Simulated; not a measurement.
Effect of the nuclear size on neutral curium, [Rn] 5f7 6d1 7s2. Calculated with a radial shooting solver on a logarithmic mesh with Libxc functionals: Dirac Kohn-Sham, exchange-only LDA, spin-unpolarised, spherical densities, finite nucleus; open shells are shared between the two j in proportion to 2j + 1; Fermi nuclear charge, rms radius 5.8153 fm. The rms radius is varied about that value; shifts are against it.

| rms radius (fm) | total energy shift (eV) | density at nucleus (e/bohr^3) | 1s1/2 shift (meV) | 2s1/2 shift (meV) | 6s1/2 shift (meV) | 6p1/2 shift (meV) | 7s1/2 shift (meV) | 6d5/2 shift (meV) | 7p1/2 (empty) shift (meV) |
|---|---|---|---|---|---|---|---|---|---|
| 5.2163 | -104 | 9.24e+06 | -39700 | -6990 | -22.8 | 0.231 | -1.48 | 1.19 | 0.468 |
| 5.257 | -96.9 | 9.195e+06 | -37000 | -6520 | -21.3 | 0.215 | -1.39 | 1.11 | 0.437 |
| 5.8153 | 0 | 8.633e+06 | 0.000 | 0.000 | 0.000 | 0.000 | 0.000 | 0.000 | 0.000 |
| 6.1351 | 57.2 | 8.348e+06 | 21900 | 3840 | 12.6 | -0.123 | 0.816 | -0.652 | -0.258 |
| 6.5655 | 136 | 8e+06 | 51900 | 9130 | 29.9 | -0.289 | 1.94 | -1.55 | -0.612 |

Slopes of the eigenvalues against <r^2> in GHz/fm^2, as finite differences over the two radii next to the reference (eigenvalue slopes, not the field-shift constants of lines): 1s1/2 1420000, 2s1/2 251000, 6s1/2 819, 6p1/2 -8.19, 7s1/2 53.2, 6d5/2 -42.5, 7p1/2 (empty) -16.8.

Cost: 5 timed runs behind this took 0.3 s of wall time each, on one thread (processor not recorded).
